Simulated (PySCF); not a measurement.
# 33S chemical shifts

- geometry from GFN2-xTB
- shieldings: GIAO PBE0/pcSseg-1
- program: PySCF 2.14
- no relativistic terms, no solvent, fast rotation and ring inversion assumed for equivalent nuclei, one conformer

Shieldings were converted by a linear fit to measured shifts: 33S: δ = 158.28 − 0.937σ (rms 33.3 ppm, 20 shifts vs sulfate, solution or neat liquid). Occasional misses reach two or three times the rms, and more in compound classes unlike the fitted ones.

Question: Give the 33S shifts of `O[Si@]([SiH3])(O[SiH3])[SiH2]S[SiH3]`, `CS[SiH2]C1=C[SiH2][C@H]1F`.

Answer: 
```tsv
compound	environment	δ (ppm)
O[Si@]([SiH3])(O[SiH3])[SiH2]S[SiH3]	sulfur bonded to 2 Si	-651
CS[SiH2]C1=C[SiH2][C@H]1F	sulfur bonded to C, Si	-502
```

Question: Order these by 33S shift, lowest first.
A. C=C[C@@H](C)[C@H](F)S(=O)(=O)Cl
B. F[C@@H]1CC=C1[SiH2]S[SiH3]
C. C#C[C@@H]1CC(F)=C(F)[S@]1=O
D. Cc1csc(C(C)C)p1
E. CS[SiH2]C1=CC[Si@@H]1F
F. CC[P@@]1(=S)C=CC(C)=C1

Answer: B (-642 ppm, sulfur bonded to 2 Si), F (-600 ppm, sulfur bonded to P), E (-496 ppm, sulfur bonded to C, Si), D (-35 ppm, aromatic ring sulfur), A (15 ppm, sulfonyl sulfur), C (68 ppm, sulfoxide sulfur).

Cost: 8 timed runs behind this (PBE0/pcSseg-1 NMR shielding; inputs of 14 to 20 atoms) needed 28 s to 2.1 min of wall time each (median 43 s), on one thread of various Arm Neoverse and Intel Xeon processors (where recorded). Some hosts were shared, so the times are rough.
